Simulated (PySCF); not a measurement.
**Dipole moment and polarisability of Zr(C5H4Me)(NH2)3**

Species: Zr(C5H4Me)(NH2)3, C6H13N3Zr (singlet state).
Cartesian coordinates in Å at the PBE0-D3(BJ)/def2-SVP level; atoms count from 1:
```xyz
23
C6H13N3Zr angstrom
Zr    -0.146    0.394   -0.894
C      0.280   -0.720    1.369
C      0.806   -2.118    1.429
C      1.046    0.471    1.350
C      0.159    1.580    1.333
C     -1.161    1.079    1.350
C     -1.089   -0.334    1.353
H      0.182   -2.805    0.839
H      0.823   -2.486    2.468
H      1.832   -2.178    1.039
H      2.135    0.525    1.353
H      0.450    2.631    1.310
H     -2.075    1.672    1.331
H     -1.939   -1.017    1.358
N      1.704    0.483   -1.776
H      2.589    0.077   -1.482
H      1.889    1.104   -2.561
N     -1.203    1.935   -1.736
H     -1.817    1.786   -2.535
H     -1.348    2.883   -1.400
N     -0.974   -1.309   -1.684
H     -0.546   -1.776   -2.481
H     -1.741   -1.888   -1.353
```

Level: wB97X-D/def2-SVPD (PySCF), static field, nuclei fixed, core orbitals frozen in the response. The polarisability tensor in these axes (au):

```
x   128.26  -3.82   1.37
y    -3.82 137.14  -4.61
z     1.37  -4.61 129.46
```

What are the eigenvalues, a third of the trace, and Δα (Δα² = ½Σ(αi − αj)² over the three pairs)?

Principal values 126.71, 127.53 and 140.62 au; mean 131.62 au = 19.50 Å³ = 21.70 × 10⁻⁴⁰ C²·m²/J; Δα = 13.52 au (10 % of the mean).

What is the dipole moment, and where does it point?

(0.10, -0.29, 0.30) D, 0.42 D in size, pointing from the negative to the positive side. Measured along this direction, the outermost atoms are H19 at the negative end and H9 at the positive end.

Molar refractivity from α?

Lorentz–Lorenz: R = (4π/3)N_A α = 2.5225 cm³/(mol·Å³) × 19.50 Å³ = 49.2 cm³/mol, in the limit of long wavelengths.

Orientational against electronic polarisability at 350 K (dilute gas, rigid molecules)?

In Gaussian units μ²/3kT = 1.24 Å³ against 19.50 Å³, a ratio of 0.06; the Debye molar polarisation (4π/3)N_A(α + μ²/3kT) is 52.3 cm³/mol, leaving out the vibrational part.

Refractivity n − 1 of an ideal gas of it at 298.15 K and 1 atm, from the electronic α?

N = p/kT = 2.4615 × 10¹⁹ cm⁻³, so n − 1 = 2π × N × 19.50 × 10⁻²⁴ cm³ = 3016 × 10⁻⁶ at long wavelengths.

Directions of the eigenvectors, and the extent of the frame along each?

Largest value along (-0.31, 0.86, -0.40), where the nuclei span 6.85 Å; middle along (-0.50, 0.21, 0.84), 5.36 Å; least along (0.81, 0.46, 0.36), 5.23 Å. 

Find the Langevin capture rate constant for H3+ (3.023 u) meeting this molecule (217.016 u), k = 2.342 × 10⁻⁹ cm³/s × √(α in Å³ / reduced mass in u).

The reduced mass is 2.98 u, so k = 5.99 × 10⁻⁹ cm³/s. The formula leaves out the permanent dipole, which adds to the capture rate.

Geometry: PBE0-D3(BJ)/def2-SVP; no solvent, vibrations or thermal averaging. Atoms past krypton carry effective core potentials; spin–orbit coupling is left out.

The TDDFT wB97X-D/def2-SVPD run behind this (23 atoms in its input) took 7.9 min of wall time on one thread of Intel Xeon at 2.5 GHz, with a peak memory of 1.8 GiB. The host was shared with other jobs, which can slow a run.
